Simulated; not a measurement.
`N#CS[SiH3]` → `SC1=N[SiH2]1`  (isomerisation)

Computed with an electronic-structure code on PBE0-D4/def2-TZVP structures; ΔE is electronic, products minus reactants. CCSD(T)/CBS is the MP2 limit (def2-TZVPP, def2-QZVPP) plus CCSD(T) − MP2 in def2-TZVPP, frozen cores. DFT in def2-TZVPP. Each species was taken in one conformer, which may not be the lowest.

Task: Is it downhill or uphill in electronic energy at CCSD(T)/CBS, and by how much? (Best estimate.)

Result: Computed: Uphill: ΔE = +1.23 eV.

Task: What do these levels give: PBE-D4, PBE0-D4, r2SCANh-D4, BHLYP, HF/def2-TZVPP, MP2/def2-QZVPP? (Best estimate.)

Result: Computed: PBE-D4 1.00, PBE0-D4 1.05, r2SCANh-D4 1.07, BHLYP 1.28, HF/def2-TZVPP 1.57, MP2/def2-QZVPP 1.27 eV.

Largest T1 diagnostic among the species: 0.016.

Leaving LDA and LC-ωPBE aside and taking each functional with its dispersion term where it has one, the values, not all of them listed here, spread over 0.28 eV, from PBE-D4 to BHLYP-D4. LDA lies −0.26 eV from PBE without D4. At CCSD(T), def2-SVP lies +0.13 eV from the extrapolated value and def2-TZVPP +0.06 eV.

Wall times of runs on species here (7 atoms): CCSD(T)/def2-SVP single point (2 runs), 1.4 to 1.8 s each; PBE0-D4/def2-TZVP vibrational analysis (2 runs), 94 to 98 s each. They ran on 2 threads of Arm Neoverse V1 or Intel Xeon Platinum 8488C. The hosts were shared, and the program was a development build.
